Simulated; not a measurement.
Geometry optimisation, DFT PBE-D3(BJ), scalar-relativistic, plane waves, PAW.

Input file:

```yaml
crystal:
  lattice:
    - [7.398, 0.0, 0.0]
    - [-3.699, 6.406856, 0.0]
    - [0.0, 0.0, 13.0]
  atoms:
    - { symbol: C, position: [0.0, 0.0, 0.0769231] }
    - { symbol: C, position: [0.2222222, 0.1111111, 0.0769231] }
    - { symbol: C, position: [0.0, 0.3333333, 0.0769231] }
    - { symbol: C, position: [0.2222222, 0.4444444, 0.0769231] }
    - { symbol: C, position: [0.0, 0.6666667, 0.0769231] }
    - { symbol: C, position: [0.2222222, 0.7777778, 0.0769231] }
    - { symbol: C, position: [0.3333333, 0.0, 0.0769231] }
    - { symbol: C, position: [0.5555556, 0.1111111, 0.0769231] }
    - { symbol: C, position: [0.3333333, 0.3333333, 0.0769231] }
    - { symbol: C, position: [0.5555556, 0.4444444, 0.0769231] }
    - { symbol: C, position: [0.3333333, 0.6666667, 0.0769231] }
    - { symbol: C, position: [0.5555556, 0.7777778, 0.0769231] }
    - { symbol: C, position: [0.6666667, 0.0, 0.0769231] }
    - { symbol: C, position: [0.8888889, 0.1111111, 0.0769231] }
    - { symbol: C, position: [0.6666667, 0.3333333, 0.0769231] }
    - { symbol: C, position: [0.8888889, 0.4444444, 0.0769231] }
    - { symbol: C, position: [0.6666667, 0.6666667, 0.0769231] }
    - { symbol: C, position: [0.8888889, 0.7777778, 0.0769231] }
    - { symbol: C, position: [0.3781961, 0.3291874, 0.1938462], spin: 1.0 }
magnetization:
  spin_polarized: true
basis:
  ecutwfc: 420.0
kpoints:
  mp_grid: { grid: [2, 2, 1] }
hamiltonian:
  xc: pbe
  dispersion: d3bj
scf:
  occupations: { method: fermi_dirac, width: 0.05 }
  lower_state_search: "off"
relax:
  f_tol: 0.03
  max_steps: 60
  adjacent_minimum: "off"
```

Launched with:

```bash
$ dft run input.yaml --threads 2 --pin off --max-ram 5120MiB --backend cpu --events-out ev --progress --plain --runs-dir out
```

Where does it end, and by what steps?

The forces met the threshold. Limits of this set-up: coarse k mesh, slab without dipole correction. After 10 steps the energy has fallen by 0.568 eV; C19 moved furthest, 0.46 Å.

```tsv
step	energy less start (eV)	largest force component (eV/Å)	accepted
0	0.0000	1.388	yes
1	-0.1338	0.652	yes
2	-0.2331	0.442	yes
3	-0.3723	0.868	yes
4	-0.4615	0.696	yes
5	-0.4439	1.109	no
6	-0.5510	0.310	yes
7	-0.5660	0.127	yes
8	-0.5618	0.322	no
9	-0.5678	0.049	yes
10	-0.5681	0.023	yes
```

```xyz
19
Lattice="7.3980 0.0000 0.0000 -3.6990 6.4069 0.0000 0.0000 0.0000 13.0000" Properties=species:S:1:pos:R:3
C -0.012 -0.021 0.906
C 1.215 0.661 1.009
C -1.247 2.118 0.904
C -0.043 2.839 1.007
C -2.476 4.253 0.917
C -1.256 4.958 0.927
C 2.444 -0.023 0.978
C 3.691 0.697 0.977
C 1.168 2.087 1.320
C 2.502 2.856 1.319
C -0.020 4.246 0.977
C 1.226 4.966 0.978
C 4.926 -0.015 0.928
C 6.147 0.689 0.919
C 3.713 2.103 1.006
C 4.917 2.825 0.903
C 2.456 4.282 1.008
C 3.683 4.964 0.905
C 1.837 2.472 2.634
```

Whether the end is a true minimum wasn't checked by a vibrational analysis.

Run time: 2.1 min on 2 threads of Arm Neoverse V2 (shared host), peak memory 0.95 GiB.
